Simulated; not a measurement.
The numbers below are computed, except where a source is named.
Tb58+, configuration 1s1 2s2 2p4 (not the ground configuration).

Code: a radial shooting solver on a logarithmic mesh with Libxc functionals. Model: scalar-relativistic Kohn-Sham, PBE, spin-polarised, spherical densities, finite nucleus; open shells are filled with parallel spins first (spin-orbit coupling, left out, can overturn this in heavy ions); Fermi nuclear charge, rms radius 5.06 fm.

Energy parts (eV):
total: -144725.93
kinetic: 158337.90
electron-nucleus: -309737.07
Hartree: 8645.77
exchange-correlation: -1972.52

Orbitals (lengths in bohr, moments of r in powers of bohr; <r^-3> diverges for s and p1/2; r(90%) holds 90 % of the orbital's charge):
| orbital | occ. | eigenvalue (eV) | <r^-3> | <r> | <1/r> | r(90%) |
|---|---|---|---|---|---|---|
| 1s up | 1 | -58212.97 | - | 0.02133 | 73.60 | 0.0386 |
| 1s down | 0 | -57823.48 | - | 0.02139 | 73.42 | 0.0387 |
| 2s up | 1 | -13654.85 | - | 0.08784 | 17.75 | 0.135 |
| 2s down | 1 | -13582.01 | - | 0.08813 | 17.70 | 0.136 |
| 2p up | 3 | -12821.37 | 13590 | 0.07677 | 16.54 | 0.124 |
| 2p down | 1 | -12742.08 | 13380 | 0.07712 | 16.46 | 0.125 |

The highest occupied level is 2p down at -12742.1 eV. The configuration is held as typed, so some empty levels lie below it. Spin moment in Bohr magnetons: 3. The spin density at the nucleus is 315199 e/bohr^3 (1s 314898, 2s 301).

The run behind this took 0.08 s (wall time) on one thread (processor not recorded).
